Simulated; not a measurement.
Values are calculated unless marked as measured or tabulated.
Tc III, configuration [Kr] 4d5. Level of theory: Dirac Kohn-Sham, PBE, spin-unpolarised, spherical densities, point nucleus; open shells fill j = l - 1/2 first (a radial shooting solver on a logarithmic mesh with Libxc functionals).

Unscreened Slater integrals over Kohn-Sham orbitals (cm^-1). Large and small components are both included. Empty in this configuration: 5s1/2.

integral          value
F0(4d5/2,4d5/2)  122500
F2(4d5/2,4d5/2)   60930
F4(4d5/2,4d5/2)   39629
F0(4d5/2,4d3/2)  123090
F2(4d5/2,4d3/2)   61223
G2(4d5/2,4d3/2)   61202
G4(4d5/2,4d3/2)   39811
F0(4d5/2,4p3/2)  139980
F2(4d5/2,4p3/2)   67793
G1(4d5/2,4p3/2)   84224
G3(4d5/2,4p3/2)   51231
F0(4d5/2,4p1/2)  141180
G3(4d5/2,4p1/2)   50597
F0(4d5/2,5s1/2)   82589
G2(4d5/2,5s1/2)   17174
F0(4d3/2,4d3/2)  123690
F2(4d3/2,4d3/2)   61528
F0(4d3/2,4p3/2)  140870
F2(4d3/2,4p3/2)   68469
G1(4d3/2,4p3/2)   85310
G3(4d3/2,4p3/2)   51906
F0(4d3/2,4p1/2)  142090
G1(4d3/2,4p1/2)   84405
F0(4d3/2,5s1/2)   82740
G2(4d3/2,5s1/2)   16813
F0(4p3/2,4p3/2)  167310
F2(4p3/2,4p3/2)   87871
F0(4p3/2,4p1/2)  169410
G2(4p3/2,4p1/2)   88792
F0(4p3/2,5s1/2)   86647
G1(4p3/2,5s1/2)  6459.5
F0(4p1/2,4p1/2)  171620
F0(4p1/2,5s1/2)   86900
G1(4p1/2,5s1/2)  6162.5
F0(5s1/2,5s1/2)   69497

The calculation behind this needed 0.16 s of wall time on one thread (processor not recorded).
